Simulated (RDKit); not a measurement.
Job for RDKit: UFF on CH4O2Sn (SMILES C[O][Sn][OH]), a point of a torsion scan.

```python
from rdkit import Chem
from rdkit.Chem import AllChem, rdDetermineBonds

blocks = [
'''8

C    -1.25010753    0.09029276   -0.36189912
O    -0.49973514    0.79391415    0.59025752
Sn    0.96280769    0.69795364    1.99973867
O     1.52031416   -1.26174172    1.95702152
H    -2.31107715    0.15079412   -0.10571424
H    -0.96124253   -0.96407090   -0.41220971
H    -1.10176304    0.54132139   -1.34655861
H     1.17324026   -1.96127423    1.40617374
''',
]
mol = None
for b in blocks:
    f = Chem.MolFromXYZBlock(b)
    rdDetermineBonds.DetermineBonds(f, charge=0)
    mol = f if mol is None else Chem.CombineMols(mol, f)
Chem.SanitizeMol(mol)
print(Chem.MolToSmiles(Chem.RemoveHs(mol)))
ff = AllChem.UFFGetMoleculeForceField(mol, vdwThresh=100.0, ignoreInterfragInteractions=False)
e = ff.CalcEnergy()
print(f'UFF energy {e:.6f} kcal/mol')
```

The log:

```
UFFTYPER: Warning: hybridization set to SP3 for atom 2
[H]/[O+]=[Sn-]\[O]C
UFF energy 50.460345 kcal/mol
```

The run finished, but the printed SMILES shows that bond perception gave a charge-separated form with a double bond between Sn and the hydroxyl O, not the singly bonded Sn(II) molecule intended. UFF takes its atom types and terms from those bonds, so the energy belongs to that form and can't be trusted for C[O][Sn][OH].

Cost: very roughly 0.010 core-seconds.
